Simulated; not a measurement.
Computed with an electronic-structure code on PBE0-D4/def2-TZVP structures; ΔE is electronic, products minus reactants. CBS: MP2 limit from def2 TZ/QZ plus the TZ coupled-cluster correction, frozen cores. Functionals use def2-TZVPP. B3LYP here is the variant with VWN-RPA as its local correlation; programs differ in this. HSE06 is defined as in plane-wave codes. Elements past krypton have def2 core potentials. For Ga, I outer-core shells are correlated without core-valence functions, which leaves a few kJ/mol of doubt a bond. Scalar relativity is left out up to krypton. Each species was taken in one conformer, which may not be the lowest.

`[GaH2][I]` + `CCN` → `CC[NH][GaH2]` + HI  (ligand exchange at a Ga–I bond)

| level | ΔE (kcal/mol) | difference from CCSD(T)/CBS |
| --- | --- | --- |
| revPBE-D4 | 19.1 | -0.4 |
| BLYP-D4 | 17.9 | -1.6 |
| r2SCAN-D4 | 20.4 | 0.9 |
| r2SCAN0-D4 | 22.1 | 2.6 |
| HSE06-D4 | 21.8 | 2.3 |
| ωB97M-V | 20.6 | 1.1 |
| B2PLYP | 20.1 | 0.6 |
| PBE | 20.5 | 1.0 |
| BLYP | 19.6 | 0.1 |
| r2SCAN | 20.7 | 1.2 |
| PBE0 | 22.3 | 2.8 |
| B3LYP | 20.9 | 1.4 |
| CAM-B3LYP | 19.4 | -0.1 |
| MP2/def2-TZVPP | 19.4 | -0.1 |
| CCSD(T)/def2-TZVPP | 18.5 | -1.0 |
| HF/CBS(def2) | 25.6 | 6.1 |
| CCSD(T)/CBS | 19.5 | 0 |

Largest T1 diagnostic among the species: 0.014.

At CCSD(T), def2-SVP lies −2.2 kcal/mol from the extrapolated value and def2-TZVPP −1.0 kcal/mol. In def2-TZVPP, CCSD(T) changes the Hartree–Fock value by −7.3 kcal/mol (the triples alone add −0.8 kcal/mol) and MP2 changes it by −6.4 kcal/mol.

CCSD(T)/CBS has its own doubt, a few kJ/mol and more with outer-core shells, so smaller differences from it don't rank the levels.

Wall times of runs on species here (2 to 12 atoms): revPBE-D4/def2-TZVPP single point (4 runs), 0.3 to 3.9 s each; CCSD(T)/def2-SVP single point (4 runs), 0.35 to 13 s each; B97M-V/def2-TZVPP single point (4 runs), 0.9 to 14 s each; PBE0-D4/def2-TZVP vibrational analysis (4 runs), 3.6 s to 5.7 min each. They ran on 2 to 4 threads of Intel Xeon at 2.5 GHz (where recorded). Some hosts were shared, so the times are rough. The program was a development build.
